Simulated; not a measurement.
Reactions of CH₉BGeSi (`C[SiH2][BH][GeH3]`).

Calculated with an electronic-structure code (gas phase, PBE0-D4/def2-TZVP geometries, no zero-point term in ΔE). CCSD(T)/CBS adds triple-zeta CCSD(T) − MP2 to the extrapolated MP2 energy (def2 sets, frozen cores). This one scheme is used for every species. DFT in def2-TZVPP. For Ge outer-core shells are correlated without core-valence functions, which leaves a few kJ/mol of doubt a bond. Scalar relativity is left out up to krypton. One conformer a species, not always the lowest.

| reaction | ωB97X-V (kJ/mol) |
| --- | --- |
| `C[SiH2][BH][GeH3]` + H₂O → `O[BH][GeH3]` + `C[SiH3]` | -159 |
| `C[SiH2][BH][GeH3]` + H₂ → `B[SiH2]C` + GeH₄ | -23 |
| `C[SiH2][BH][GeH3]` + `C[SiH2]O` → `C[SiH2][O][GeH3]` + `B[SiH2]C` | -39 |
| `C[SiH2][BH][GeH3]` → `B[SiH2]C` + `[GeH2]` | 175 |
| `C[SiH2][BH][GeH3]` + CH₃NH₂ → `CNB[SiH2]C` + GeH₄ | -164 |
| `C[SiH2][BH][GeH3]` + `CN[SiH2]F` → `C[N]([GeH3])[SiH2]F` + `B[SiH2]C` | -6 |
| `C[SiH2][BH][GeH3]` + HCl → `C[SiH2]BCl` + GeH₄ | -105 |
| `C[SiH2][BH][GeH3]` + CH₃SH → `CS[BH][GeH3]` + `C[SiH3]` | -129 |
| `C[SiH2][BH][GeH3]` + `BS` → `B[S][GeH3]` + `B[SiH2]C` | -38 |
| `C[SiH2][BH][GeH3]` + `O[SiH3]` → `C[SiH2]BO[SiH3]` + GeH₄ | -140 |

(1) Give the CCSD(T)/CBS values in the same order. (Best estimate.)

Largest T1 diagnostic: 0.015, for `BS`.

Answers

(1) Computed: -151, -15, -32, 174, -161, -5, -99, -132, -35, -133 kJ/mol.

Wall times of runs on species here: PBE0-D4/def2-TZVP vibrational analysis (20 runs), 0.15 s to 3.2 min each. They ran on 2 to 4 threads of various AMD EPYC, Arm Neoverse and Intel Xeon processors (where recorded), plus one NVIDIA H100 GPU for one of the runs. Some shared hosts and GPUs; development build.
